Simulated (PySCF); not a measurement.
**Rn²⁺ (radon, charge +2) across methods**

[Xe] 4f14 5d10 6s2 6p4, high-spin 3P determinant. All numbers are calculated (PySCF 2.14, scalar relativity through the core potential, in def2-QZVPPD with the def2 core potential (60 electrons)).

| method | E (hartree) | mean ε 6s β (eV) | mean ε 6p α (eV) | mean ε 6p β (eV) | Σ⟨r²⟩ (bohr²) | ⟨S²⟩ |
| --- | --- | --- | --- | --- | --- | --- |
| PBE0 | -287.5497 | -41.077 | -27.111 | -25.449 | 49.55 | 2.003 |
| UHF | -286.45660 | -44.232 | -30.392 | -28.167 | 49.95 | 2.009 |
| r2SCAN | -287.6633 | -39.737 | -26.204 | -24.469 | 49.51 | 2.005 |
| PW91 | -287.6552 | -39.650 | -25.760 | -24.260 | 49.58 | 2.002 |
| r2SCAN0 | -287.6133 | -41.222 | -27.460 | -25.647 | 49.52 | 2.005 |
| TPSSh | -287.4585 | -40.141 | -26.350 | -24.758 | 49.58 | 2.003 |
| wB97X | -287.5764 | -43.808 | -29.287 | -27.831 | 49.53 | 2.002 |
| LDA | -287.1903 | -40.053 | -25.823 | -24.408 | 49.62 | 2.001 |
| PBE | -287.5576 | -39.557 | -25.702 | -24.186 | 49.59 | 2.002 |

Energies and moments cover only the electrons outside the core potential. Spin-orbit coupling is strong in this species (close to jj coupling), so the high-spin LS determinant is a model state, not a physical level.
